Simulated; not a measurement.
Correlation energies from several functionals, in hartree. Species: Ca [Ar] 4s2; Yb+ [Xe] 4f14 6s1; S4+ [Ne] 3s2; Be [He] 2s2; Am [Rn] 5f7 7s2. Method: non-relativistic Kohn-Sham, exchange-only PBE, spin-polarised, spherical densities, point nucleus; computed with a radial shooting solver on a logarithmic mesh with Libxc functionals. Every spin shell is full or empty, so the densities are truly spherical. Functionals are evaluated on that one density, not self-consistently.

functional        Ca      Yb+       S4+         Be       Am
PW92         -1.5748  -7.0688   -1.0297   -0.22366  -10.013
Chachiyo     -1.5474  -6.9878   -1.0127   -0.21849  -9.9019
PBE         -0.77170  -4.1020  -0.44757  -0.084388  -5.9685
LYP         -0.83156  -3.7073  -0.52085  -0.094955  -5.1552
P86         -0.88757  -4.6191  -0.51861  -0.092487  -6.6993
PW91        -0.84467  -4.4091  -0.50078  -0.093164  -6.3925
AM05         -1.4308  -6.6409  -0.92795   -0.19573  -9.4676
OP (B88)    -0.79519  -3.6252  -0.50210  -0.099192  -5.0614
TPSS        -0.77731  -4.1001  -0.45239  -0.086032  -5.9665
revTPSS     -0.79732  -4.1369  -0.46376  -0.091671  -6.0149
Tao-Mo      -0.71509  -4.0044  -0.40833  -0.063615  -5.8520

Time and hardware: 5 timed runs behind this took 0.12 to 0.49 s of wall time each (median 0.22 s), on one thread (processor not recorded).
